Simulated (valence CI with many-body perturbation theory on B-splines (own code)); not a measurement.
**Cf LXXXV: electric-dipole lines**

Computed by relativistic CI+MBPT: four valence electrons over a frozen Dirac-Fock core [Ne], radial functions for each j: 11 s, 11 p, 10 d, 8 f, 5 g, 2 h, with the one-electron correlation potential Σ1, the two-electron term Σ2, the three-electron term Σ3, Breit, model QED; selected CI, second order for the rest, scaled by the run's own slope (own B-spline code, finite nucleus).

The last digits are not significant, and no measured levels were compared; by estimate large intervals hold to a few tenths of a per cent, small ones and those within an open d or f shell to about a per cent. Among the levels kept, up to 600 cm⁻¹ of a level comes from second order outside the variational space, and about a tenth of that is noise between levels of different J, which matters for small intervals.

Lines 201 to 250 of 541 in falling wavelength, among levels below 5467.3 eV, chosen from the strongest by gf and those to the six lowest levels. Wavelengths and rates use the calculated energies. Electric multipoles are in the length gauge, E1 and E2 with the static RPA response of the core. Weak lines are less certain than strong ones. Lines between different terms over intervals too small for the method are left out, as are lines whose strength nearly cancels. The highest levels of a list are the least certain.

Levels are named by their leading jj configuration (3d3/2^4 stands for four electrons in 3d with j = 3/2), which in mixed levels can hold well under half, so a name can repeat and another be missing. Letters in brackets count levels of one name in rising energy.

```csv
λ vac (Å),Upper,Lower,A (s⁻¹),S (a.u.) with core polarisation,S without
10.88,(3s^2 3p3/2^2) J=2,(3s^2 3p1/2 3d3/2) J=2,3.14e+09,9.96e-06,1.01e-05
10.79,(3s^2 3p3/2^2) J=2,(3s 3p1/2^2 3p3/2) J=1,2.87e+10,8.90e-05,8.99e-05
10.53,(3s^2 3p3/2^2) J=0,(3s 3p1/2^2 3p3/2) J=1,2.59e+10,1.49e-05,1.51e-05
10.50,(3s^2 3p3/2^2) J=2,(3s 3p1/2^2 3p3/2) J=2,9.92e+09,2.84e-05,2.86e-05
7.569,(3s 3p3/2 3d3/2^2) J=3 [a],(3s^2 3d3/2^2) J=2,1.75e+12,2.62e-03,2.65e-03
7.524,(3s 3p3/2^2 3d5/2) J=4 [a],(3s^2 3p3/2 3d5/2) J=3,4.65e+12,8.80e-03,8.90e-03
7.448,(3s 3p3/2^2 3d5/2) J=0,(3s^2 3p3/2 3d5/2) J=1,1.01e+13,2.06e-03,2.08e-03
7.433,(3s 3p3/2^2 3d3/2) J=3 [a],(3s^2 3p3/2 3d3/2) J=2,6.37e+12,9.04e-03,9.14e-03
7.422,(3s 3p1/2 3p3/2 3d3/2) J=2 [a],(3s^2 3p1/2 3d3/2) J=2,5.36e+11,5.41e-04,5.47e-04
7.405,(3s 3p1/2 3p3/2^2) J=2 [a],(3s^2 3p1/2 3p3/2) J=2,1.19e+11,1.20e-04,1.21e-04
7.391,(3s 3p1/2 3p3/2 3d5/2) J=2 [a],(3s^2 3p1/2 3d5/2) J=2,3.41e+12,3.40e-03,3.44e-03
7.382,(3s 3p1/2 3p3/2 3d3/2) J=2 [a],(3s 3p1/2^2 3p3/2) J=1,7.06e+11,7.01e-04,7.08e-04
7.381,(3p1/2 3p3/2^2 3d3/2) J=2 [b],(3s 3p1/2 3p3/2 3d3/2) J=1 [d],5.89e+12,5.85e-03,5.91e-03
7.379,(3s 3p1/2 3p3/2 3d3/2) J=1 [a],(3s^2 3p1/2 3d3/2) J=2,3.33e+11,1.98e-04,2.00e-04
7.376,(3s 3p3/2^2 3d3/2) J=2 [b],(3s^2 3p3/2 3d3/2) J=1,5.51e+12,5.46e-03,5.52e-03
7.356,(3s 3p3/2^2 3d5/2) J=5,(3s^2 3p3/2 3d5/2) J=4,9.16e+12,1.98e-02,2.00e-02
7.352,(3s 3p1/2 3p3/2^2) J=2 [a],(3s^2 3p1/2 3p3/2) J=1,6.53e+12,6.41e-03,6.48e-03
7.352,(3s 3p1/2 3p3/2 3d3/2) J=0,(3s 3p1/2^2 3p3/2) J=1,2.72e+11,5.34e-05,5.39e-05
7.343,(3s 3p1/2 3p3/2 3d3/2) J=2 [c],(3s^2 3p1/2 3d3/2) J=1,2.55e+12,2.49e-03,2.52e-03
7.342,(3p1/2 3p3/2^2 3d3/2) J=1 [a],(3s 3p1/2 3p3/2 3d3/2) J=1 [c],5.95e+12,3.49e-03,3.52e-03
7.342,(3s 3p1/2 3p3/2 3d3/2) J=3 [a],(3s^2 3p1/2 3d3/2) J=2,3.65e+11,5.00e-04,5.05e-04
7.334,(3s 3p3/2^2 3d5/2) J=4 [a],(3s^2 3p3/2 3d5/2) J=4,6.40e+12,1.12e-02,1.13e-02
7.319,(3p1/2 3p3/2^2 3d3/2) J=1 [a],(3s 3p1/2 3p3/2 3d3/2) J=1 [b],7.38e+12,4.28e-03,4.33e-03
7.318,(3s 3p3/2^2 3d3/2) J=4,(3s^2 3p3/2 3d3/2) J=3,1.60e+13,2.78e-02,2.81e-02
7.316,(3s 3p3/2 3d3/2^2) J=3 [a],(3s 3p1/2 3p3/2 3d3/2) J=2 [d],1.44e+13,1.95e-02,1.98e-02
7.311,(3p1/2 3p3/2^2 3d3/2) J=0,(3s 3p1/2 3p3/2 3d3/2) J=1 [c],2.65e+13,5.11e-03,5.17e-03
7.306,(3p1/2 3p3/2^2 3d3/2) J=3,(3s 3p1/2 3p3/2 3d3/2) J=2 [c],2.05e+12,2.76e-03,2.79e-03
7.295,(3s 3p3/2^2 3d5/2) J=2 [a],(3s^2 3p3/2 3d5/2) J=1,2.23e+12,2.13e-03,2.16e-03
7.285,(3s 3p1/2 3p3/2 3d5/2) J=3 [b],(3s^2 3p1/2 3d5/2) J=3,3.35e+12,4.47e-03,4.52e-03
7.281,(3s 3p1/2 3p3/2^2) J=3,(3s^2 3p1/2 3p3/2) J=2,4.57e+12,6.10e-03,6.17e-03
7.277,(3p1/2 3p3/2^2 3d3/2) J=3,(3s 3p1/2 3p3/2 3d3/2) J=3 [c],2.47e+12,3.29e-03,3.32e-03
7.277,(3s 3p3/2^2 3d3/2) J=1 [a],(3s 3p1/2 3p3/2^2) J=1 [b],1.37e+13,7.81e-03,7.90e-03
7.270,(3p1/2 3p3/2^2 3d3/2) J=4,(3s 3p1/2 3p3/2 3d3/2) J=3 [c],8.50e+12,1.45e-02,1.47e-02
7.260,(3p1/2 3p3/2^2 3d3/2) J=2 [a],(3s 3p1/2 3p3/2 3d3/2) J=2 [b],8.76e+12,8.27e-03,8.36e-03
7.258,(3s 3p1/2 3p3/2 3d5/2) J=4 [b],(3s^2 3p1/2 3d5/2) J=3,2.10e+12,3.57e-03,3.61e-03
7.245,(3s 3p1/2 3p3/2 3d3/2) J=2 [a],(3s 3p1/2^2 3p3/2) J=2,5.03e+10,4.72e-05,4.74e-05
7.238,(3p1/2^2 3p3/2^2) J=2,(3s^2 3p1/2 3d3/2) J=2,6.16e+11,5.77e-04,5.83e-04
7.237,(3p1/2 3p3/2^2 3d3/2) J=1 [b],(3s^2 3d3/2^2) J=0 [a],1.25e+13,7.00e-03,7.07e-03
7.235,(3s 3p1/2 3p3/2 3d5/2) J=2 [b],(3s^2 3p1/2 3d5/2) J=3,4.27e+12,3.99e-03,4.03e-03
7.230,(3s 3p3/2^2 3d3/2) J=1 [c],(3s^2 3p3/2 3d3/2) J=2,1.38e+13,7.71e-03,7.80e-03
7.227,(3p1/2 3p3/2^2 3d3/2) J=1 [a],(3s 3p1/2 3p3/2 3d3/2) J=2 [b],6.01e+12,3.36e-03,3.40e-03
7.225,(3s 3p3/2^2 3d5/2) J=2 [a],(3s^2 3p3/2 3d5/2) J=3,6.98e+12,6.49e-03,6.57e-03
7.224,(3p1/2 3p3/2^2 3d3/2) J=4,(3s 3p1/2 3p3/2 3d3/2) J=3 [b],2.22e+13,3.72e-02,3.76e-02
7.223,(3s 3p3/2^2 3d5/2) J=3 [b],(3s^2 3p3/2 3d5/2) J=3,1.59e+12,2.07e-03,2.09e-03
7.221,(3p1/2 3p3/2^2 3d3/2) J=2 [b],(3s 3p1/2 3p3/2 3d3/2) J=2 [c],2.72e+12,2.53e-03,2.56e-03
7.219,(3s 3p3/2^2 3d3/2) J=2 [a],(3s 3p1/2 3p3/2^2) J=2 [b],1.38e+13,1.28e-02,1.30e-02
7.219,(3s 3p3/2^2 3d3/2) J=1 [c],(3s^2 3p3/2 3d3/2) J=0,6.79e+12,3.78e-03,3.83e-03
7.218,(3s 3p3/2^2 3d3/2) J=1 [c],(3s^2 3p3/2 3d3/2) J=1,3.29e+12,1.83e-03,1.85e-03
7.218,(3s 3p3/2^2 3d5/2) J=1 [a],(3s^2 3p3/2 3d5/2) J=2,1.94e+13,1.08e-02,1.09e-02
7.217,(3p1/2^2 3p3/2 3d5/2) J=4,(3s 3p1/2^2 3d5/2) J=3,5.71e+12,9.54e-03,9.64e-03
```

The calculation behind this needed 3.2 min on one thread of Intel Xeon Platinum 8175M (Skylake/Cascade Lake). The host was shared with other jobs, which can slow a run.
